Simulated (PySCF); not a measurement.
A PySCF script (with the pyscf-properties extension) for the NMR shieldings of `CC[C@@H]1[SiH2][Si@@H](CCl)[C@H]1F`, C$_{5}$H$_{12}$ClFSi$_{2}$, on a GFN2-xTB geometry:

```python
import basis_set_exchange as bse
import numpy as np
from pyscf import gto, dft
from pyscf.prop import nmr

atoms = """
C    -3.078249    0.465861    0.350934
C    -1.950485   -0.461910   -0.079677
C    -0.644054   -0.151334    0.645431
Si    0.206694    1.506215    0.099105
Si    1.702306   -0.078463   -0.728744
C     3.473412   -0.243502   -0.026360
Cl    4.517286    0.944894   -0.856571
C     0.460827   -1.178267    0.298031
F     1.062871   -1.639232    1.466446
H    -3.994001    0.228978   -0.185724
H    -2.818916    1.502609    0.150158
H    -3.268842    0.363053    1.416791
H    -2.244570   -1.495541    0.126595
H    -1.795255   -0.375101   -1.158893
H    -0.837872   -0.208657    1.719760
H     0.529443    2.376291    1.236350
H    -0.601885    2.288807   -0.843016
H     1.771986   -0.508010   -2.133634
H     3.916238   -1.222485   -0.197037
H     3.527538   -0.023127    1.036711
H     0.056607   -2.074139   -0.182423
"""
names = dict.fromkeys(["C", "Si", "Cl", "F", "H"], "pcSseg-1")
basis = {el: gto.basis.parse(bse.get_basis(n, elements=[el], fmt="nwchem")) for el, n in names.items()}
mol = gto.M(atom=atoms, basis=basis, charge=0, verbose=0)
mf = dft.RKS(mol, xc="PBE0")
mf.grids.level = 2
mf.grids.alignment = dft.numint.BLKSIZE   # the property module wants whole blocks of grid points
mf.conv_tol = 1e-9
mf.kernel()

calc = nmr.RKS(mf)   # GIAO
C = mf.mo_coeff
Co = C[:, mf.mo_occ > 0]
resp = mf.gen_response(singlet=True, hermi=2)
def vind(x):   # induced exchange potential for any number of trial vectors
    d = np.einsum("pi,xij,qj->xpq", C, 2 * x.reshape(-1, C.shape[1], Co.shape[1]), Co, optimize=True)
    return np.einsum("xpq,pi,qj->xij", resp(d - d.transpose(0, 2, 1)), C, Co, optimize=True).ravel()
mo1, _ = nmr.rhf.solve_mo1(calc, with_cphf=vind)
sigma = calc.kernel(mo1)
for i, s in enumerate(sigma):   # ppm
    print("%2d %-2s %9.2f" % (i, mol.atom_pure_symbol(i), np.trace(s) / 3))
```

**Question.** What does it print?

**Answer.** 
```
 0 C     169.88
 1 C     156.89
 2 C     144.06
 3 Si    396.03
 4 Si    373.05
 5 C     156.56
 6 Cl    946.35
 7 C      84.26
 8 F     393.08
 9 H      30.41
10 H      30.82
11 H      30.80
12 H      29.98
13 H      30.40
14 H      29.82
15 H      26.79
16 H      27.37
17 H      26.71
18 H      28.27
19 H      28.21
20 H      26.74
```

These numbers come from an equivalent density-fitted implementation of the same equations, which agrees with the script to about 0.01 ppm for H and up to a few tenths of a ppm for heavy atoms, so last digits may differ.

**Question.** Turn these shieldings into chemical shifts. Chemical shifts δ = σref − σ; ¹³C (σref 186.93), ²⁹Si (σref 349.16), ¹H (σref 31.72) vs TMS; ³⁵Cl (σref 949.78) against HCl; ¹⁹F (σref 170.95) against CFCl3, all at this level.

**Answer.** Averaging equivalent atoms: C 7: 102.7; C 2: 42.9; C 5: 30.4; C 1: 30.0; C 0: 17.0; Si 4: -23.9; Si 3: -46.9; Cl 6: 3; F 8: -222.1; H 17: 5.01; H 20: 4.97; H 15: 4.93; H 16: 4.34; H 19: 3.50; H 18: 3.45; H 14: 1.90; H 12: 1.74; H 13: 1.32; H 9/10/11: 1.04 ppm. Unscaled 19F shifts against computed CFCl3 carry errors that often reach 10 to 50 ppm.

Size and cost of the density-fitted run: 234 basis functions, 2.1 min wall time on 1 thread of an Arm Neoverse N1, shared host; peak memory 1.1 GiB.
